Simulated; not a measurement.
Reaction (redistribution): `[F][Zn][CH2][SeH]` + `C[O][SnH]([CH3])[OH]` → `C[O][SnH]([CH3])[SeH]` + `O[CH2][Zn][F]`

Program: an electronic-structure code. Geometries: PBE0-D4/def2-TZVP. ΔE: electronic, gas phase. CBS: MP2 limit from def2 TZ/QZ plus the TZ coupled-cluster correction, frozen cores. DFT in def2-TZVPP. B3LYP here is the variant with VWN-RPA as its local correlation; programs differ in this. def2 core potentials past Kr. For Se, Sn outer-core shells are correlated without core-valence functions, which leaves a few kJ/mol of doubt a bond. Scalar relativity is left out up to krypton. Each species was taken in one conformer, which may not be the lowest.

| level | ΔE (kJ/mol) | difference from CCSD(T)/CBS |
| --- | --- | --- |
| PBE-D4 | -4.3 | -17.1 |
| r2SCAN-D4 | 2.2 | -10.6 |
| PBE0-D4 | -1.5 | -14.3 |
| B3LYP-D4 | -0.1 | -12.9 |
| ωB97X-V | 9.3 | -3.5 |
| ωB97M-V | 7.4 | -5.4 |
| B2PLYP | 10.6 | -2.2 |
| PBE | -3.0 | -15.8 |
| r2SCAN | 2.7 | -10.1 |
| PBE0 | -0.1 | -12.9 |
| B3LYP | 1.8 | -11.0 |
| HF/def2-TZVPP | 9.0 | -3.8 |
| MP2/def2-TZVPP | 20.9 | 8.1 |
| SCS-MP2/def2-TZVPP | 21.0 | 8.2 |
| CCSD/def2-TZVPP | 16.3 | 3.5 |
| CCSD(T)/def2-TZVPP | 17.0 | 4.2 |
| HF/def2-QZVPP | 10.5 | -2.3 |
| MP2/def2-QZVPP | 19.0 | 6.2 |
| SCS-MP2/def2-QZVPP | 19.5 | 6.7 |
| HF/CBS(def2) | 10.7 | -2.1 |
| MP2/CBS(def2) | 16.7 | 3.9 |
| CCSD/CBS(def2) | 12.0 | -0.8 |
| CCSD(T)/CBS | 12.8 | 0 |

Largest T1 diagnostic among the species: 0.016.

In def2-TZVPP, CCSD(T) changes the Hartree–Fock value by +7.9 kJ/mol (the triples alone add +0.7 kJ/mol) and MP2 changes it by +11.8 kJ/mol.

CCSD(T)/CBS has its own doubt, a few kJ/mol and more with outer-core shells, so smaller differences from it don't rank the levels.

Wall-clock times of runs on species here (7 to 13 atoms): PBE-D4/def2-TZVPP single point (4 runs), 1.4 to 39 s each on 2 to 4 threads, plus one NVIDIA H100 GPU for 2 of the runs; PBE0-D4/def2-TZVP vibrational analysis (2 runs), 55 s to 2.5 min each on 4 threads. They ran on AMD EPYC 7R13 or Arm Neoverse V2 (where recorded). Some hosts and some GPUs were shared with other jobs. The program was a development build.
